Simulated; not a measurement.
The numbers below are computed, except where a source is named.
The dubnium ion Db+, 104 electrons, occupied as [Rn] 5f14 6d1 7s2 7p1 (not the ground configuration). Level of theory: scalar-relativistic Kohn-Sham, PBEsol, spin-polarised, spherical densities, point nucleus; open shells are filled with parallel spins first (spin-orbit coupling, left out, can overturn this in heavy ions) (a radial shooting solver on a logarithmic mesh with Libxc functionals).

Normalised radial functions P(r) = r R(r), r in bohr:

r            7s up
0.0006567   0.0325
0.0007768   0.0356
0.0009116   0.0386
0.00107     0.0418
0.001255    0.0450
0.001473    0.0482
0.001743    0.0515
0.002045    0.0544
0.0024      0.0569
0.002816    0.0588
0.003305    0.0598
0.003879    0.0598
0.004588    0.0581
0.005384    0.0546
0.006319    0.0488
0.007415    0.0404
0.008701    0.0291
0.01029     0.0140
0.01208    -0.0033
0.01418    -0.0226
0.01663    -0.0429
0.01952    -0.0621
0.02309    -0.0781
0.0271     -0.0860
0.0318     -0.0833
0.03732    -0.0671
0.04379    -0.0366
0.0518      0.0084
0.06079     0.0565
0.07134     0.0983
0.08372     0.1198
0.09825     0.1084
0.1153      0.0590
0.1364     -0.0242
0.16       -0.1077
0.1878     -0.1599
0.2204     -0.1496
0.2587     -0.0679
0.306       0.0674
0.3591      0.1854
0.4214      0.2296
0.4945      0.1645
0.5803      0.0051
0.6864     -0.1940
0.8055     -0.3279
0.9453     -0.3449
1.109      -0.2289
1.302      -0.0099
1.54        0.2647
1.807       0.4989
2.121       0.6536
2.489       0.7050
2.92        0.6572
3.427       0.5363
4.054       0.3740
4.758       0.2279
5.583       0.1183
6.552       0.0518
7.689       0.0187
9.095       0.0050
10.67       0.0011
12.53       0.0002

7s up: eigenvalue -15.731 eV, 6 radial nodes at r = 0.0117, 0.0503, 0.130, 0.282, 0.583, 1.31 bohr, <r> = 2.80 bohr, 90 % of the charge inside 4.02 bohr.

Timing: the run behind this needed 0.72 s on one thread (processor not recorded).
